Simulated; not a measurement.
Rf, 104 electrons, occupied as [Rn] 5f14 6d2 7s2. All-electron calculation, scalar-relativistic Kohn-Sham, PBEsol, spin-polarised, spherical densities, point nucleus; open shells are filled with parallel spins first (spin-orbit coupling, left out, can overturn this in heavy ions); hard spherical wall at 3 bohr. Program: a radial shooting solver on a logarithmic mesh with Libxc functionals.

Local quantities along the radius. ELF = 1/(1 + alpha^2) is the electron localisation function; alpha = (tau - tau_W)/tau_unif compares the Pauli kinetic energy density with that of the uniform gas (summed over spins); -r V(r) is the screened charge that the Kohn-Sham potential of spin up presents (atomic units); s = |grad rho|/(2 (3 pi^2)^(1/3) rho^(4/3)) is the reduced gradient. tau is taken from the large components.

r (bohr),ELF,alpha,-r V(r),s
0.0008372,1.000,0.01640,103.4,1.057
0.0009669,1.000,0.01806,103.2,0.9864
0.001108,1.000,0.01991,103.1,0.9282
0.001269,1.000,0.02213,103.0,0.8777
0.001466,0.999,0.02500,102.8,0.8322
0.001679,0.999,0.02835,102.7,0.7962
0.001924,0.999,0.03252,102.5,0.7665
0.002222,0.999,0.03815,102.2,0.7417
0.002546,0.998,0.04504,102.0,0.7243
0.002916,0.997,0.05405,101.7,0.7126
0.003368,0.996,0.06689,101.3,0.7062
0.003859,0.993,0.08354,100.9,0.7058
0.004421,0.989,0.1067,100.5,0.7107
0.005106,0.980,0.1419,100.00,0.7213
0.00585,0.965,0.1905,99.45,0.7356
0.006702,0.936,0.2618,98.84,0.7522
0.00774,0.877,0.3748,98.12,0.7686
0.008867,0.780,0.5315,97.35,0.7762
0.01016,0.641,0.7476,96.49,0.7663
0.01173,0.486,1.029,95.48,0.7225
0.01344,0.379,1.281,94.41,0.6407
0.0154,0.334,1.411,93.23,0.5267
0.01779,0.359,1.336,91.84,0.4028
0.02038,0.445,1.118,90.41,0.3190
0.02334,0.565,0.8775,88.83,0.2841
0.02696,0.679,0.6878,86.98,0.2942
0.03089,0.740,0.5927,85.07,0.3337
0.03539,0.748,0.5806,82.98,0.3882
0.04087,0.690,0.6697,80.57,0.4462
0.04682,0.568,0.8728,78.11,0.4775
0.05364,0.424,1.167,75.46,0.4513
0.06195,0.349,1.367,72.45,0.3464
0.07098,0.396,1.236,69.43,0.2362
0.08132,0.530,0.9411,66.25,0.1954
0.09391,0.661,0.7160,62.70,0.2352
0.1076,0.698,0.6578,59.18,0.3155
0.1233,0.628,0.7698,55.52,0.3996
0.1424,0.448,1.109,51.53,0.4284
0.1631,0.330,1.424,47.67,0.3301
0.1869,0.386,1.261,43.81,0.1903
0.2158,0.574,0.8623,39.71,0.1663
0.2472,0.693,0.6655,35.88,0.2473
0.2833,0.696,0.6606,32.17,0.3702
0.3271,0.565,0.8782,28.41,0.4989
0.3748,0.363,1.326,25.01,0.5240
0.4294,0.297,1.537,21.79,0.3709
0.4959,0.449,1.108,18.60,0.2307
0.5681,0.606,0.8062,15.72,0.2515
0.6509,0.632,0.7636,13.02,0.3326
0.7517,0.571,0.8661,10.44,0.4131
0.8612,0.503,0.9943,8.312,0.4597
0.9867,0.470,1.063,6.506,0.4835
1.14,0.468,1.067,4.925,0.5094
1.306,0.462,1.079,3.716,0.5405
1.496,0.446,1.116,2.764,0.5613
1.727,0.461,1.081,2.023,0.5827
1.979,0.533,0.9351,1.554,0.7049
2.267,0.593,0.8279,1.232,1.186
2.619,0.434,1.142,0.6357,3.608

On this mesh the ELF has minima near r = 0.015, 0.062, 0.16, 0.43, 1.5 bohr, which separate the shells, and maxima near 0.035 (0.75), 0.11 (0.70), 0.28 (0.70), 0.65 (0.63), 2.3 (0.59).

Timing: the run behind this took 0.49 s (wall time) on one thread of Arm Neoverse N1. The host was shared with other jobs.
